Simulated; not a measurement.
Initial-state core-level shifts of neutral darmstadtium when its valence configuration changes from [Rn] 5f14 6d9 7s1. All-electron calculation, Dirac Kohn-Sham, PBE, spin-unpolarised, spherical densities, point nucleus; open shells are shared between the two j in proportion to 2j + 1. Program: a radial shooting solver on a logarithmic mesh with Libxc functionals. Shifts are changes of the shell-averaged eigenvalues in eV (positive: less bound).

valence	2p	3p	5d	6p
5f14 6d8.5 7s1.5	-0.753	-0.747	-0.743	-0.659
5f13 6d9 7s1 7p1	-12.107	-12.902	-11.034	-6.430
5f13 6d10 7s1	-8.044	-8.847	-6.993	-2.573
5f13 6d9 7s2	-9.737	-10.525	-8.653	-4.038
5f14 6d8 7s2	-1.547	-1.535	-1.525	-1.348
5f13 6d8 7s1 7p2	-16.048	-16.829	-14.928	-10.064
5f12 6d9 7s1 7p2	-24.646	-26.276	-22.315	-12.912
5f13 6d7 7s1 7p3	-20.014	-20.772	-18.819	-13.624
5f13.5 6d9.5 7s1	-3.998	-4.393	-3.490	-1.292

Cost: 10 timed runs behind this took 0.22 to 0.25 s of wall time each (median 0.22 s), on one thread (processor not recorded).
